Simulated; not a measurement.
All-electron atom: Am XIX in [Xe] 4f14 5d9 (the NIST ground configuration).

All-electron calculation, Dirac Kohn-Sham, BLYP, spin-unpolarised, spherical densities, finite nucleus; open shells fill j = l - 1/2 first; Fermi nuclear charge, rms radius 5.9048 fm. Program: a radial shooting solver on a logarithmic mesh with Libxc functionals.

Energy parts (eV):
| part | energy |
|---|---|
| total | -827199.20 |
| kinetic | 1030232.48 |
| electron-nucleus | -2122425.84 |
| Hartree | 278483.22 |
| exchange-correlation | -13489.06 |

Orbitals (lengths in bohr, moments of r in powers of bohr):
\begin{tabular}{lrrr}
orbital & occ. & eigenvalue (eV) & <r> \\ \hline
1s1/2 & 2 & -125452.7 & 0.01302 \\
2s1/2 & 2 & -24015.14 & 0.05379 \\
2p1/2 & 2 & -23225.62 & 0.04333 \\
2p3/2 & 4 & -18730.32 & 0.05397 \\
3s1/2 & 2 & -6394.345 & 0.1402 \\
3p1/2 & 2 & -6027.982 & 0.1314 \\
3p3/2 & 4 & -4983.110 & 0.1505 \\
3d3/2 & 4 & -4398.234 & 0.1295 \\
3d5/2 & 6 & -4190.053 & 0.1351 \\
4s1/2 & 2 & -1922.083 & 0.3035 \\
4p1/2 & 2 & -1754.005 & 0.3010 \\
4p3/2 & 4 & -1476.023 & 0.3380 \\
4d3/2 & 4 & -1207.409 & 0.3331 \\
4d5/2 & 6 & -1156.677 & 0.3439 \\
4f5/2 & 6 & -803.5353 & 0.3291 \\
4f7/2 & 8 & -789.8603 & 0.3343 \\
5s1/2 & 2 & -695.9438 & 0.6160 \\
5p1/2 & 2 & -627.4984 & 0.6344 \\
5p3/2 & 4 & -554.5731 & 0.7031 \\
5d3/2 & 4 & -450.7441 & 0.7549 \\
5d5/2 & 5 & -438.7578 & 0.7749 \\
\end{tabular}

The highest occupied level is 5d5/2 at -438.76 eV. The electron density at the nucleus is 7.882e+06 e/bohr^3. The density falls to 0.001 e/bohr^3 at r = 1.83 bohr. Summed over all electrons, <r^2> = 14.39 bohr^2, which gives a Langevin (diamagnetic) susceptibility term of -11.4 x 10^-6 cm^3/mol.

Timing: the calculation behind this took 0.17 s of wall time on one thread (processor not recorded).
